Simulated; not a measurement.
Reactions of CH3ClF2Si, SMILES `FC(F)([SiH3])Cl`.

Computed with an electronic-structure code on PBE0-D4/def2-TZVP structures; ΔE is electronic, products minus reactants. CBS: MP2 limit from def2 TZ/QZ plus the TZ coupled-cluster correction, frozen cores. This one scheme is used for every species. DFT in def2-TZVPP. Each species was taken in one conformer, which may not be the lowest.

```json
{"reaction": "`FC(F)([SiH3])Cl` + `[NH2][Al]([NH2])[OH]` → `[NH2][Al]([NH2])[O][SiH3]` + `FC(F)Cl`", "CCSD(T)/CBS(def2) (eV)": "-1.43"}
{"reaction": "`FC(F)([SiH3])Cl` + `[NH2][AlH][Cl]` → `[SiH3][NH][AlH][Cl]` + `FC(F)Cl`", "CCSD(T)/CBS(def2) (eV)": "-0.79"}
{"reaction": "`FC(F)([SiH3])Cl` + H–F → `FC(F)(F)Cl` + SiH₄", "CCSD(T)/CBS(def2) (eV)": "?"}
{"reaction": "`FC(F)([SiH3])Cl` + H₂O → `OC(F)(F)[SiH3]` + HCl", "CCSD(T)/CBS(def2) (eV)": "-0.31"}
{"reaction": "`FC(F)([SiH3])Cl` + `CO[SiH](N)O` → `CO[SiH](N)O[SiH3]` + `FC(F)Cl`", "CCSD(T)/CBS(def2) (eV)": "-1.36"}
{"reaction": "`FC(F)([SiH3])Cl` + `C=C[SiH2]N` → `C=C[SiH2]N[SiH3]` + `FC(F)Cl`", "CCSD(T)/CBS(def2) (eV)": "-0.85"}
{"reaction": "`FC(F)([SiH3])Cl` + `N=C(O)[SiH3]` → `N=C([SiH3])O[SiH3]` + `FC(F)Cl`", "CCSD(T)/CBS(def2) (eV)": "?"}
{"reaction": "`FC(F)([SiH3])Cl` + `C[SiH2][SiH](O)F` → `C[SiH2][SiH](F)[SiH3]` + `OC(F)(F)Cl`", "CCSD(T)/CBS(def2) (eV)": "1.27"}
{"reaction": "`FC(F)([SiH3])Cl` + `NC(N)(F)F` → `NC(F)(F)N[SiH3]` + `FC(F)Cl`", "CCSD(T)/CBS(def2) (eV)": "?"}
```

Q: Fill in the missing values. (Estimate.)

A: Computed: `FC(F)([SiH3])Cl` + H–F → `FC(F)(F)Cl` + SiH₄: +0.24 eV; `FC(F)([SiH3])Cl` + `N=C(O)[SiH3]` → `N=C([SiH3])O[SiH3]` + `FC(F)Cl`: -1.12 eV; `FC(F)([SiH3])Cl` + `NC(N)(F)F` → `NC(F)(F)N[SiH3]` + `FC(F)Cl`: -0.72 eV.

Largest T1 diagnostic: 0.014, for `N=C(O)[SiH3]`.

Wall times of runs on species here (2 to 15 atoms): PBE0-D4/def2-TZVPP single point (23 runs), 0.15 to 9.6 s each on 2 to 4 threads, plus one NVIDIA H100 GPU for 2 of the runs; CCSD(T)/def2-TZVPP single point (23 runs), 0.25 s to 11 min each on 2 to 4 threads, plus one NVIDIA H100 GPU for 3 of the runs. They ran on various AMD EPYC, Arm Neoverse and Intel Xeon processors (where recorded). Some hosts and some GPUs were shared, so the times are rough. The program was a development build.
